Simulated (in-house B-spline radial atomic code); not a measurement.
Inner levels of livermorium as electrons are removed. A shift is the extra binding of the orbital against the neutral atom ([Rn] 5f14 6d10 7s2 7p4). The density at the nucleus is averaged over the nuclear charge. Computed with a B-spline radial code for spherical atoms: Dirac-Hartree-Fock, average of the configuration, finite nuclei.

For ions that NIST doesn't list, the configuration is carried over from the isoelectronic series.

| ion | configuration | shift of 5p1/2 (eV) | shift of 3d5/2 (eV) | shift of 4p1/2 (eV) | radius of 5p1/2 (bohr) | radius of 3d5/2 (bohr) | radius of 4p1/2 (bohr) | Σ<r²> (bohr²) | change of density at nucleus (bohr⁻³) |
| --- | --- | --- | --- | --- | --- | --- | --- | --- | --- |
| Lv | [Rn] 5f14 6d10 7s2 7p4 | 0 | 0 | 0 | 0.43019 | 0.10643 | 0.20995 | 97.933 | - |
| Lv+ | [Rn] 5f14 6d10 7s2 7p3 | ? | ? | ? | ? | ? | ? | ? | ? |
| Lv2+ | [Rn] 5f14 6d10 7s2 7p2 | 17.38 | 17.431 | 17.403 | 0.43021 | 0.10643 | 0.20995 | 69.813 | 176.1 |
| Lv3+ | [Rn] 5f14 6d10 7s2 7p1 | 27.518 | 27.614 | 27.565 | 0.43022 | 0.10643 | 0.20995 | 60.496 | 323.2 |
| Lv4+ | [Rn] 5f14 6d10 7s2 | ? | ? | ? | ? | ? | ? | ? | ? |
| Lv5+ | [Rn] 5f14 6d10 7s1 | 52.168 | 52.38 | 52.288 | 0.4302 | 0.10643 | 0.20995 | 47.907 | -3396 |
| Lv6+ | [Rn] 5f14 6d9 7s1 | 69.807 | 70.31 | 70.113 | 0.43018 | 0.10643 | 0.20995 | 44.734 | -2700.8 |
| Lv7+ | [Rn] 5f14 6d7 7s2 | 91.606 | 92.719 | 92.299 | 0.43016 | 0.10643 | 0.20994 | 42.933 | 3528.2 |
| Lv8+ | [Rn] 5f14 6d6 7s2 | 110.74 | 112.3 | 111.72 | 0.43012 | 0.10643 | 0.20994 | 40.213 | 4630 |
| Lv9+ | [Rn] 5f14 6d5 7s2 | 130.5 | 132.58 | 131.81 | 0.43008 | 0.10643 | 0.20994 | 37.682 | 5774.7 |
| Lv10+ | [Rn] 5f14 6d5 7s1 | 147.17 | 149.49 | 148.65 | 0.43003 | 0.10643 | 0.20993 | 34.306 | 568.6 |
| Lv11+ | [Rn] 5f14 6d5 | 164.3 | 166.9 | 165.97 | 0.42998 | 0.10643 | 0.20993 | 31.111 | -5067.9 |
| Lv12+ | [Rn] 5f14 6d4 | 185.66 | 188.95 | 187.78 | 0.42992 | 0.10642 | 0.20993 | 29.066 | -4377.7 |
| Lv13+ | [Rn] 5f14 6d3 | 207.58 | 211.63 | 210.18 | 0.42986 | 0.10642 | 0.20992 | 27.129 | -3637.7 |
| Lv14+ | [Rn] 5f14 6d2 | 230.03 | 234.92 | 233.18 | 0.42978 | 0.10642 | 0.20991 | 25.29 | -2848.9 |
| Lv15+ | [Rn] 5f14 6d1 | 252.99 | 258.81 | 256.74 | 0.4297 | 0.10642 | 0.20991 | 23.538 | -2009.7 |
| Lv16+ | [Rn] 5f14 | 276.46 | 283.29 | 280.86 | 0.42961 | 0.10642 | 0.2099 | 21.866 | -1120.8 |
| Lv17+ | [Rn] 5f13 | ? | ? | ? | ? | ? | ? | ? | ? |
| Lv18+ | [Rn] 5f12 | 348.08 | 361.31 | 357.4 | 0.42817 | 0.10641 | 0.20983 | 20.25 | 3061.8 |
| Lv19+ | [Rn] 5f11 | 384.9 | 401.76 | 396.99 | 0.4274 | 0.1064 | 0.20979 | 19.495 | 5262.3 |
| Lv20+ | [Rn] 5f10 | 422.38 | 443.16 | 437.44 | 0.4266 | 0.1064 | 0.20975 | 18.771 | 7534.6 |
| Lv21+ | [Rn] 5f9 | 460.5 | 485.48 | 478.74 | 0.42577 | 0.10639 | 0.2097 | 18.078 | 9880.2 |

Question: Fill in the row of Lv+.

Answer: shift of 5p1/2 (eV): 8.1197; shift of 3d5/2 (eV): 8.1393; shift of 4p1/2 (eV): 8.1275; radius of 5p1/2 (bohr): 0.4302; radius of 3d5/2 (bohr): 0.10643; radius of 4p1/2 (bohr): 0.20995; Σ<r²> (bohr²): 81.476; change of density at nucleus (bohr⁻³): 60.

Question: Fill in the row of Lv4+.

Answer: shift of 5p1/2 (eV): 38.402; shift of 3d5/2 (eV): 38.561; shift of 4p1/2 (eV): 38.484; radius of 5p1/2 (bohr): 0.43022; radius of 3d5/2 (bohr): 0.10643; radius of 4p1/2 (bohr): 0.20995; Σ<r²> (bohr²): 52.623; change of density at nucleus (bohr⁻³): 485.2.

Question: Fill in the row of Lv17+.

Answer: shift of 5p1/2 (eV): 311.92; shift of 3d5/2 (eV): 321.82; shift of 4p1/2 (eV): 318.69; radius of 5p1/2 (bohr): 0.42891; radius of 3d5/2 (bohr): 0.10641; radius of 4p1/2 (bohr): 0.20986; Σ<r²> (bohr²): 21.039; change of density at nucleus (bohr⁻³): 933.4.

Cost: 22 timed runs behind this took 1.2 to 3.5 s of wall time each (median 1.8 s), on one thread (processor not recorded).
